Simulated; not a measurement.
`Cc1csc(-c2sc(-c3sc(-c4sc(-c5sc(-c6sc(-c7sc(-c8sc(-c9sc(-c%10sccc%10C)cc9C)cc8C)cc7C)cc6C)cc5C)cc4C)cc3C)cc2C)c1`, relaxed as a singlet with RKS PBE-D4/def2-SVP, starting from the GFN2-xTB geometry. Force threshold 0.03 eV/Å.

Single mean-field runs in def2-SVP are fitted with def2-universal-jkfit.

Start:

Cartesian coordinates in Å:
```
C 1.034 10.693 -14.656
C 0.590 10.587 -13.234
C 0.148 11.630 -12.481
S -0.283 11.163 -10.885
C 0.131 9.503 -11.220
C -0.014 8.507 -10.199
S -0.050 8.993 -8.524
C -0.224 7.342 -8.006
C -0.319 6.964 -6.611
S 1.097 6.459 -5.735
C 0.143 6.103 -4.322
C 0.730 5.560 -3.135
S -0.255 4.606 -2.056
C 1.090 4.357 -0.981
C 0.978 3.580 0.221
S 0.192 2.025 0.211
C 0.565 1.782 1.892
C 0.265 0.555 2.572
S 0.597 -0.964 1.791
C 0.186 -1.850 3.231
C 0.347 -3.261 3.333
S -0.041 -4.050 4.843
C 0.539 -5.578 4.245
C 0.586 -6.744 5.075
S -0.691 -7.101 6.205
C 0.119 -8.551 6.730
C -0.459 -9.390 7.734
S -2.191 -9.471 7.911
C -2.057 -10.615 9.214
C -3.187 -11.182 9.876
S -2.913 -12.226 11.252
C -4.599 -12.495 11.433
C -5.323 -11.827 10.499
C -4.533 -11.070 9.602
C -5.115 -10.267 8.488
C -0.734 -10.881 9.477
C 0.176 -10.203 8.651
C 1.655 -10.347 8.802
C 1.303 -8.714 6.056
C 1.580 -7.699 5.121
C 2.840 -7.658 4.320
C 0.966 -5.457 2.947
C 0.859 -4.159 2.417
C 1.281 -3.819 1.028
C -0.214 -0.987 4.223
C -0.169 0.371 3.865
C -0.581 1.473 4.784
C 1.234 2.862 2.403
C 1.483 3.881 1.464
C 2.213 5.137 1.809
C 2.208 4.992 -1.450
C 2.024 5.665 -2.673
C 3.124 6.398 -3.366
C -1.181 6.373 -4.552
C -1.448 6.876 -5.842
C -2.803 7.259 -6.340
C -0.254 6.500 -9.077
C -0.143 7.143 -10.328
C -0.193 6.384 -11.612
C 0.579 9.372 -12.508
H 1.072 11.734 -14.968
H 0.342 10.159 -15.308
H 2.022 10.251 -14.777
H 0.044 12.657 -12.769
H -4.945 -13.135 12.221
H -6.397 -11.870 10.442
H -4.724 -10.604 7.529
H -4.862 -9.212 8.596
H -6.198 -10.367 8.483
H -0.428 -11.556 10.257
H 1.896 -10.627 9.825
H 2.162 -9.416 8.559
H 2.030 -11.129 8.141
H 1.949 -9.560 6.198
H 3.098 -6.634 4.060
H 2.728 -8.228 3.398
H 3.656 -8.097 4.890
H 1.325 -6.293 2.374
H 1.566 -4.724 0.498
H 0.475 -3.328 0.483
H 2.131 -3.136 1.042
H -0.521 -1.333 5.194
H -1.433 1.157 5.383
H -0.851 2.362 4.219
H 0.233 1.730 5.464
H 1.577 2.905 3.421
H 2.017 5.403 2.845
H 1.907 5.956 1.163
H 3.288 4.995 1.698
H 3.156 4.947 -0.944
H 3.971 6.519 -2.695
H 2.791 7.381 -3.696
H 3.456 5.846 -4.245
H -1.940 6.223 -3.805
H -3.271 6.415 -6.847
H -3.440 7.561 -5.512
H -2.725 8.080 -7.050
H -0.361 5.435 -8.971
H -0.628 5.402 -11.441
H -0.793 6.914 -12.349
H 0.811 6.245 -12.014
H 0.925 8.446 -12.927
```

```
step   energy (eV)  largest force component (eV/Å)  SCF passes
   1  -160708.9002                           0.863          25
   2  -160709.6875                           0.297          21
   3  -160709.7617                           0.238          21
   4  -160709.7896                           0.167          21
   5  -160709.8085                           0.028          22
   6  -160709.8144                           0.140          21
   7  -160709.8205                           0.206          21
   8  -160709.8277                           0.202          20
   9  -160709.8349                           0.159          21
  10  -160709.8436                           0.201          20
  11  -160709.8503                           0.181          21
  15  -160709.8872                           0.283          20
  19  -160709.9284                           0.344          20
  23  -160709.9655                           0.283          20
  27  -160710.0012                           0.143          20
  31  -160710.0339                           0.157          20
  35  -160710.0610                           0.180          21
  39  -160710.0859                           0.101          20
  43  -160710.1034                           0.160          20
  47  -160710.1204                           0.091          20
  51  -160710.1328                           0.186          20
  55  -160710.1441                           0.202          20
  59  -160710.1501                           0.030          20
  63  -160710.1568                           0.075          20
  67  -160710.1607                           0.042          21
  70  -160710.1633                           0.020          21
```

Force components are those of the run's own axes.

End:

Cartesian coordinates in Å:
```
C -1.215 10.187 -14.672
C -1.069 9.097 -13.647
C -1.445 7.777 -13.843
S -1.132 6.786 -12.459
C -0.499 8.149 -11.551
C -0.039 7.967 -10.192
S -0.702 6.667 -9.225
C 0.317 7.061 -7.852
C 0.276 6.324 -6.615
S 1.194 6.937 -5.252
C 0.698 5.610 -4.216
C 1.129 5.487 -2.848
S 0.594 4.094 -1.921
C 1.456 4.617 -0.487
C 1.420 3.819 0.713
S 1.065 2.104 0.605
C 1.180 1.893 2.342
C 0.989 0.590 2.931
S 1.242 -0.841 1.952
C 0.816 -1.916 3.272
C 0.821 -3.350 3.143
S 0.459 -4.320 4.561
C 0.637 -5.823 3.676
C 0.430 -7.084 4.342
S -0.542 -7.144 5.802
C -0.304 -8.872 5.982
C -0.913 -9.579 7.082
S -2.319 -8.893 7.872
C -2.421 -10.216 9.018
C -3.436 -10.282 10.043
S -3.465 -11.678 11.109
C -4.832 -11.071 11.974
C -5.250 -9.857 11.471
C -4.469 -9.388 10.369
C -4.741 -8.092 9.660
C -1.404 -11.137 8.756
C -0.548 -10.799 7.676
C 0.623 -11.640 7.256
C 0.499 -9.349 4.944
C 0.922 -8.359 4.016
C 1.807 -8.659 2.840
C 0.983 -5.553 2.351
C 1.091 -4.172 2.034
C 1.443 -3.671 0.663
C 0.513 -1.159 4.409
C 0.604 0.245 4.238
C 0.290 1.231 5.326
C 1.477 3.116 2.949
C 1.614 4.207 2.050
C 1.913 5.610 2.497
C 2.105 5.827 -0.740
C 1.933 6.329 -2.058
C 2.560 7.609 -2.533
C -0.146 4.754 -4.928
C -0.397 5.137 -6.270
C -1.282 4.354 -7.197
C 1.108 8.170 -8.163
C 0.924 8.692 -9.470
C 1.700 9.857 -10.015
C -0.532 9.300 -12.336
H -1.682 9.810 -15.603
H -0.229 10.623 -14.940
H -1.843 11.019 -14.290
H -1.890 7.332 -14.743
H -5.251 -11.647 12.808
H -6.105 -9.298 11.877
H -4.974 -8.248 8.585
H -3.869 -7.405 9.699
H -5.602 -7.569 10.117
H -1.272 -12.050 9.356
H 0.897 -12.359 8.052
H 1.511 -11.016 7.030
H 0.400 -12.231 6.342
H 0.761 -10.409 4.833
H 2.584 -7.879 2.706
H 1.232 -8.710 1.890
H 2.314 -9.635 2.968
H 1.118 -6.339 1.598
H 1.572 -4.515 -0.041
H 0.657 -3.003 0.251
H 2.387 -3.087 0.665
H 0.213 -1.625 5.359
H -0.293 0.751 6.136
H -0.294 2.091 4.940
H 1.213 1.645 5.787
H 1.625 3.222 4.030
H 1.698 5.732 3.577
H 1.310 6.353 1.937
H 2.981 5.875 2.343
H 2.734 6.332 0.003
H 3.133 8.090 -1.719
H 1.798 8.336 -2.888
H 3.256 7.438 -3.382
H -0.585 3.852 -4.477
H -1.627 3.420 -6.714
H -2.183 4.933 -7.493
H -0.757 4.079 -8.136
H 1.835 8.590 -7.452
H 2.628 10.019 -9.432
H 1.978 9.698 -11.076
H 1.115 10.801 -9.969
H -0.217 10.284 -11.965
```

By distances, no bond broke or formed. The bond that changes most is C9–C55, from 1.37 to 1.41 Å (atoms count from 1).

The force fell under the threshold at step 5, but the optimiser went on and released 0.355 eV more. No frequencies were taken in this run, so the end may be a saddle point.

Run time 5.6 min (11 threads of AMD EPYC 7R13 on a shared host and a whole NVIDIA H100 80GB HBM3), peak host memory 1.6 GiB.
